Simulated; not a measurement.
**Ligand exchange: C2H3Cl2F + InH2(CH3) → C2H4ClF + InH(CH3)Cl**

Species: C2H3Cl2F (1,1-dichloro-1-fluoroethane) `CC(F)(Cl)Cl`, singlet; InH2(CH3), singlet; C2H4ClF (1-chloro-1-fluoroethane) `CC(F)Cl`, singlet; InH(CH3)Cl, singlet. The partners trade Cl for H: C–Cl and In–H bonds give way to C–H and In–Cl.

Shapes, held fixed at every level: PBE0-D4/def2-TZVP. Programs: an electronic-structure code. Electronic energies: no zero-point or thermal term.

```tsv
level	kind	ΔE (kJ/mol)	less CCSD(T)/def2-TZVPP	core time (sum over the molecules)
HF/def2-TZVPP	Hartree–Fock	-235.7	-28.9	–
PBE-D4/def2-TZVPP	GGA	-197.0	+9.8	27 s
B3LYP-D4/def2-TZVPP	global hybrid	-209.1	-2.3	42 s
wB97X-V/def2-TZVPP	range-separated hybrid	-204.6	+2.2	66 s
B2PLYP/def2-TZVPP	double hybrid	-213.4	-6.6	43 s
MP2/def2-SVP	perturbation theory	-202.7	+4.1	–
CCSD(T)/def2-TZVPP	coupled cluster or CI	-206.8	0.0	7.6 min
```

The highest level, CCSD(T)/def2-TZVPP, gives ΔE = -206.8 kJ/mol; the levels span -235.7 to -197.0. The column of differences is taken from that level and isn't an error. No measured value is set beside it here. For atoms past krypton def2 sets carry core potentials with scalar relativity. Correlated rows may include outer-core shells of In, which these sets cover unevenly. Core time is wall time times threads, on shared x86 and Arm servers, and rough.

Cost: 27 timed runs behind this (inputs of 7 to 8 atoms) needed 1.1 to 86 s of wall time each (median 4 s), on 2 to 4 threads of Intel Xeon 6975P-C (where recorded). Of these: CCSD(T)/def2-SVP single point (4 runs), 1.5 to 2.5 s each; PBE0-D4/def2-TZVP vibrational analysis (3 runs), 52 to 86 s each. Each time covers all that its run computed. Some hosts were shared, and the program was a development build.
